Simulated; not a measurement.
Numerical settings for the radium ion Ra+, [Rn] 7s1. All-electron calculation, scalar-relativistic Kohn-Sham, PBE, spin-polarised, spherical densities, finite nucleus; open shells are filled with parallel spins first (spin-orbit coupling, left out, can overturn this in heavy ions); Fermi nuclear charge, rms radius 5.7211 fm. Program: a radial shooting solver on a logarithmic mesh with Libxc functionals. The defaults (mesh step 0.008 in ln r, mesh end at 40 bohr or more with all orbitals vanishing there, Anderson mixing 0.5 over 9 steps, residual threshold near 1e-9 with the energy settled to 1e-9 hartree or 1e-11 of itself, here a cap of 99 iterations) give E = -24962.754 hartree and 7s at -7.978 eV in 15 iterations. Run on one thread of a shared host, so times are rough (Arm Neoverse N1): 0.41 s of CPU time, 0.41 s wall, 15 iterations on 2398 mesh points. Changes against that run (0 stands for a change within the tolerance of the run):

setting,iterations,converged,E (mhartree),e(7s) (meV),CPU (s)
mesh step in ln r 0.08,3,no,diverged,-,0.04
mesh step in ln r 0.012,15,yes,0,0,0.29
mesh step in ln r 0.005,15,yes,0,0,0.65
mesh end (bohr) 2,14,level above zero,+2.76e+04,+2.65e+05,0.32
mesh end (bohr) 1,14,level above zero,+5.01e+05,+2.23e+06,0.32
residual threshold 0.001,9,yes,+0.00238,+0.386,0.3
residual threshold 1e-05,10,yes,0,-0.00537,0.32
mixing 2.5,20,yes,0,0,0.52
"linear mixing, mixing 0.8",46,yes,0,0,1.1
"linear mixing, mixing 0.2",89,yes,0,0,1.8
mixing history 3,17,yes,0,0,0.43
iteration cap 2,2,no,+648,-3.63e+03,0.08

Settled on a wrong energy, with an occupied level pushed above zero by the early mesh end: mesh end (bohr) 2 (+27.6 hartree); mesh end (bohr) 1 (+501 hartree). Apart from these: no run marked as converged misses the energy by more than 1 mhartree. A mesh that ends early acts as a hard wall.
